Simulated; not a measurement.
Ligand exchange: BH2Br + C2H7AlS → BH2(SH) + C2H6AlBr

Species: BH2Br `BBr`, singlet; C2H7AlS `C[CH2][AlH][SH]`, singlet; BH2(SH), singlet; C2H6AlBr `C[CH2][AlH][Br]`, singlet. The partners trade Br for SH: B–Br and Al–SH bonds give way to B–SH and Al–Br.

Shapes, held fixed at every level: PBE0-D4/def2-TZVP. Flexible molecules stand in one conformer, not always the lowest. Programs: an electronic-structure code. The zero-point and thermal change to 298 K, harmonic and unscaled (PBE0-D4/def2-TZVP), is +2.4 kJ/mol.

```
               level                   kind  ΔH(298 K) (kJ/mol)  less CCSD(T)/def2-TZVPP core time (sum over the molecules)
   PBE-D4/def2-TZVPP                    GGA               -59.7                     -1.9                               24 s
r2SCAN-D4/def2-TZVPP               meta-GGA               -62.2                     -4.4                               45 s
 BHLYP-D4/def2-TZVPP          global hybrid               -62.7                     -4.9                               28 s
   B2PLYP/def2-TZVPP          double hybrid               -61.0                     -3.2                               46 s
        MP2/def2-SVP    perturbation theory               -67.4                     -9.6                                  –
     CCSD/def2-TZVPP  coupled cluster or CI               -58.4                     -0.6                                  –
  CCSD(T)/def2-TZVPP  coupled cluster or CI               -57.8                      0.0                             12 min
```

The highest level, CCSD(T)/def2-TZVPP, gives ΔH(298 K) = -57.8 kJ/mol; the levels span -67.4 to -57.8. The column of differences is taken from that level and isn't an error. No measured value is set beside it here. Relativity is left out for Br unless named. Correlated rows may include outer-core shells of Br, which these sets cover unevenly. Core time is wall time times threads, on shared x86 and Arm servers, and rough.

Timing: 28 timed runs behind this (inputs of 4 to 11 atoms) took 0.3 s to 6.4 min of wall time each (median 2.7 s), on 2 to 4 threads of AMD EPYC 7R13 (where recorded). Of these: PBE-D4/def2-TZVPP single point (4 runs), 0.66 to 7 s each; CCSD(T)/def2-SVP single point (4 runs), 0.3 to 7.5 s each; r2SCAN-D4/def2-TZVPP single point (4 runs), 1.2 to 14 s each; PBE0-D4/def2-TZVP vibrational analysis (4 runs), 8 s to 6.4 min each. This isn't a like-for-like benchmark. Some hosts were shared with other jobs. The program was a development build.
